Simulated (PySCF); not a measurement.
**Computed structure and properties of [Ce(ox)]+**

System: [Ce(ox)]+ (singlet in the valence; each metal's 4f electrons, 1 of them, lie in its core potential, out of spins and levels); start: template (C2v). Method: PySCF 2.14.0, RKS PBE0, Ce lcecp-1-SVP with ECP47, O def2-SVP, C def2-SVP; non-relativistic Hamiltonian with scalar-relativistic core potentials where named; density fitting; no spin-orbit coupling.

Input of the relaxation:

```python
mol = gto.M(atom='''
Ce     0.00000     0.00000    -1.27582
O      1.33000    -0.00000     0.89698
O     -1.33000     0.00000     0.89698
C      0.78000    -0.00000     2.04698
C     -0.78000     0.00000     2.04698
O      1.35000    -0.00000     3.14698
O     -1.35000     0.00000     3.14698''',
    basis={'Ce': 'lcecp-1-SVP', 'O': 'def2-SVP', 'C': 'def2-SVP'},
    ecp={'Ce': 'lcecp-1-SVP'},
    charge=1, spin=0)
mf = dft.RKS(mol, xc='PBE0')
mf.grids.atom_grid = (50, 194)  # f atoms: unpruned, at least (60, 302)
mf = mf.density_fit()  # fitting sets: Ce AutoAux, O def2-universal-JKFIT, C def2-universal-JKFIT
mf.conv_tol = 1e-08; mf.max_cycle = 55
mf.kernel(dm0)  # dm0: converged density of the start geometry
# quasi-Newton relaxation in Cartesian coordinates to a largest gradient under 0.00045 Eh/bohr, steps kept in the point group
```

Run from Python with OMP_NUM_THREADS=2; the lines above give its settings. Where DIIS fails, smearing, a level shift and second-order steps follow.
It took 34 s on 2 threads of Arm Neoverse V2, with other jobs on the host, from the converged density of the start.

Course of the relaxation:

```
step  energy above end (eV)  largest force component within the symmetry (eV/Å)
   0                 2.8229                                               6.397
   1                 1.3674                                               6.158
   2                 0.1434                                               2.171
   3                 0.0358                                               0.918
   4                 0.0022                                               0.160
   5                 0.0002                                               0.082
   6                 0.0000                                               0.020
   7                 0.0000                                               0.004
```

Relaxed geometry (C2v):

```xyz
7

Ce    0.0000    0.0000   -0.8885
O     1.2594    0.0000    0.7842
O    -1.2594    0.0000    0.7842
C     0.7849    0.0000    2.0677
C    -0.7849    0.0000    2.0677
O     1.4423    0.0000    3.0454
O    -1.4423    0.0000    3.0454
```

```
    contact      Å
Ce1–O2 (ox)  2.094
```

On the finer grid (75, 302):

| Property | Result |
| --- | --- |
| HOMO | -11.85 eV |
| LUMO | -7.59 eV |
| Dipole about the centre of mass | 12.44 D |
| Set of Mulliken populations of Ce1 outside the core potential | s 2.10, p 6.06, d 1.16, f 0.08 |
| D3(BJ) dispersion energy (not in the energies) | -0.164 eV |

| atom | Mulliken (e) | Löwdin (e) | spin (e) |
| --- | --- | --- | --- |
| Ce1 | 1.61 | 1.38 | 0.00 |
| O2 | -0.49 | -0.25 | 0.00 |
| O3 | -0.49 | -0.25 | 0.00 |
| C4 | 0.27 | 0.09 | 0.00 |
| C5 | 0.27 | 0.09 | 0.00 |
| O6 | -0.09 | -0.02 | 0.00 |
| O7 | -0.09 | -0.02 | 0.00 |

The 4f levels lie in the core potential and are missing. Their spin isn't counted.

On the grid (50, 194), as all that follows. Harmonic modes: a minimum; lowest 90 cm⁻¹ (negative: unstable), highest 1975 cm⁻¹, zero-point energy 0.713 eV.

Rigid scan of ox along the line from its metal:

```json
{"distance to the donors' midpoint (Å)": "1.37", "energy (eV)": "1.882"}
{"distance to the donors' midpoint (Å)": "1.47", "energy (eV)": "0.772"}
{"distance to the donors' midpoint (Å)": "1.57", "energy (eV)": "0.177"}
{"distance to the donors' midpoint (Å)": "1.67", "energy (eV)": "0.000"}
{"distance to the donors' midpoint (Å)": "1.77", "energy (eV)": "0.148"}
{"distance to the donors' midpoint (Å)": "1.87", "energy (eV)": "0.536"}
{"distance to the donors' midpoint (Å)": "1.97", "energy (eV)": "1.094"}
{"distance to the donors' midpoint (Å)": "2.12", "energy (eV)": "2.125"}
```

One start shape was tried, so this needn't be the lowest isomer.

An lcecp potential fixes the number of 4f electrons, so in runs with it no electron can move into or out of that shell.
